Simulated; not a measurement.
Reactions of C₄H₆F₂, SMILES `CC(F)=C(C)F`.

Computed with an electronic-structure code on PBE0-D4/def2-TZVP structures; ΔE is electronic, products minus reactants. CCSD(T)/CBS is the MP2 limit (def2-TZVPP, def2-QZVPP) plus CCSD(T) − MP2 in def2-TZVPP, frozen cores. Double bonds are as drawn, so ΔE can hold a change between cis and trans. DFT in def2-TZVPP. For Se outer-core shells are correlated without core-valence functions, which leaves a few kJ/mol of doubt a bond. Scalar relativity is left out up to krypton. Each species was taken in one conformer, which may not be the lowest.

```
                                                                      reaction  CCSD(T)/CBS(def2) (kJ/mol)
         `C/C(F)=C(/C)F` + `O=C(O)C(F)(F)F` → `COC(=O)C(F)(F)F` + `C/C(F)=C\F`                          62
               `C/C(F)=C(/C)F` + `C=CC(=O)Cl` → `C=C(C)C(=O)Cl` + `C/C(F)=C\F`                           ?
                       `C/C(F)=C(/C)F` + `OC(F)F` → `CC(O)(F)F` + `C/C(F)=C\F`                          -4
`C/C(F)=C(/C)F` + `[Cl][Al]([Cl])[SeH]` → `C[Se][Al]([Cl])[Cl]` + `C/C(F)=C\F`                          34
```

Task: Fill in the missing values. (Best estimate.)

Result: The calculation gave: `C/C(F)=C(/C)F` + `C=CC(=O)Cl` → `C=C(C)C(=O)Cl` + `C/C(F)=C\F`: +14.0 kJ/mol.

Largest T1 diagnostic: 0.015, for `C=CC(=O)Cl`.

Wall times of runs on species here: CCSD(T)/def2-TZVPP single point (10 runs), 4.8 s to 5.6 min each. They ran on 2 to 4 threads of various AMD EPYC and Arm Neoverse processors (where recorded), plus one NVIDIA H100 GPU for one of the runs. Some shared hosts and GPUs; development build.
